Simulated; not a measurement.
Species: Pm10+. Configuration: [Kr] 4d9 4f1 5s2 5p3 (not the ground configuration). Calculated with a radial shooting solver on a logarithmic mesh with Libxc functionals: scalar-relativistic Kohn-Sham, LDA (Slater exchange, Perdew-Wang correlation), spin-polarised, spherical densities, finite nucleus; open shells are filled with parallel spins first (spin-orbit coupling, left out, can overturn this in heavy ions); Fermi nuclear charge, rms radius 4.962 fm.

Unscreened Slater integrals over Kohn-Sham orbitals (eV). They are taken over the spin-up orbitals.

| integral | value |
|---|---|
| F0(5p,5p) | 18.572 |
| F2(5p,5p) | 10.107 |
| F0(5p,4f) | 22.227 |
| F2(5p,4f) | 7.9418 |
| G2(5p,4f) | 3.1754 |
| G4(5p,4f) | 2.7373 |
| F0(5p,5s) | 19.258 |
| G1(5p,5s) | 13.167 |
| F0(5p,4d) | 22.664 |
| F2(5p,4d) | 7.4396 |
| G1(5p,4d) | 2.1618 |
| G3(5p,4d) | 2.1747 |
| F0(4f,4f) | 34.080 |
| F2(4f,4f) | 17.162 |
| F4(4f,4f) | 10.983 |
| F6(4f,4f) | 7.9657 |
| F0(4f,5s) | 23.615 |
| G3(4f,5s) | 3.6527 |
| F0(4f,4d) | 35.491 |
| F2(4f,4d) | 17.712 |
| F4(4f,4d) | 11.492 |
| G1(4f,4d) | 20.636 |
| G3(4f,4d) | 13.272 |
| G5(4f,4d) | 9.4765 |
| F0(5s,5s) | 20.065 |
| F0(5s,4d) | 24.126 |
| G2(5s,4d) | 2.8034 |
| F0(4d,4d) | 37.388 |
| F2(4d,4d) | 19.101 |
| F4(4d,4d) | 12.845 |

Derived for the open shells (J is the average intra-shell exchange parameter used in DFT+U). 4d: Racah B = F2/49 - 5 F4/441 = 0.2442 eV, C = 35 F4/441 = 1.019 eV, C/B = 4.18, F4/F2 = 0.672, J = (F2 + F4)/14 = 2.282 eV. 4f: F4/F2 = 0.640, F6/F2 = 0.464, J = (286 F2 + 195 F4 + 250 F6)/6435 = 1.405 eV. 5p: J = F2/5 = 2.021 eV.

Timing: the calculation behind this took 0.26 s on one thread (processor not recorded).
